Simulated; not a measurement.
Reactions of C2H4Cl2, SMILES `CC(Cl)Cl`.

Computed with an electronic-structure code on PBE0-D4/def2-TZVP structures; ΔE is electronic, products minus reactants. CCSD(T)/CBS adds triple-zeta CCSD(T) − MP2 to the extrapolated MP2 energy (def2 sets, frozen cores). This one scheme is used for every species, atoms too. DFT in def2-TZVPP. No spin–orbit coupling; open shells (•) take unrestricted orbitals. Spin–orbit coupling would lower the free atoms: a little for C, Cl. Elements past krypton have def2 core potentials. Bonds to Br, I, Se are less sure, by a few kJ/mol each and by 10 to 20 or more in all where they break to atoms, as the def2 sets lack core-valence functions. Scalar relativity is left out up to krypton. One conformer a species, not always the lowest.

```csv
reaction,CCSD(T)/CBS(def2) (eV)
`CC(Cl)Cl` + `CCN` → `CCNC` + `ClCCl`,0.47
`CC(Cl)Cl` → `Cl[C]Cl` + CH₄,3.18
`CC(Cl)Cl` + H₂O → `CC(O)Cl` + HCl,?
`CC(Cl)Cl` + `ClB[SeH]` → `C[Se]BCl` + `ClCCl`,?
`CC(Cl)Cl` + HBr → `ClC(Cl)Br` + CH₄,0.48
`CC(Cl)Cl` + HI → `CC(Cl)I` + HCl,-0.17
`CC(Cl)Cl` → 2 C• + 2 Cl• + 4 H•,?
`CC(Cl)Cl` → `ClCCl` + `[CH2]` (triplet),4.71
`CC(Cl)Cl` + SiH₄ → `[SiH3]C(Cl)Cl` + CH₄,-0.21
```

Q: Fill in the missing values. (Best estimate.)

A: The calculation gave: `CC(Cl)Cl` + H₂O → `CC(O)Cl` + HCl: +0.02 eV; `CC(Cl)Cl` + `ClB[SeH]` → `C[Se]BCl` + `ClCCl`: +0.19 eV; `CC(Cl)Cl` → 2 C• + 2 Cl• + 4 H•: +29.04 eV.

Largest T1 diagnostic: 0.020, for `Cl[C]Cl`.

Wall times of runs on species here (2 to 13 atoms): PBE0-D4/def2-TZVPP single point (18 runs), 0.2 to 5.5 s each; PBE0-D4/def2-TZVP vibrational analysis (18 runs), 0.8 s to 3.3 min each. They ran on 2 to 4 threads of various AMD EPYC, Arm Neoverse and Intel Xeon processors (where recorded). Some hosts were shared with other jobs. The program was a development build.
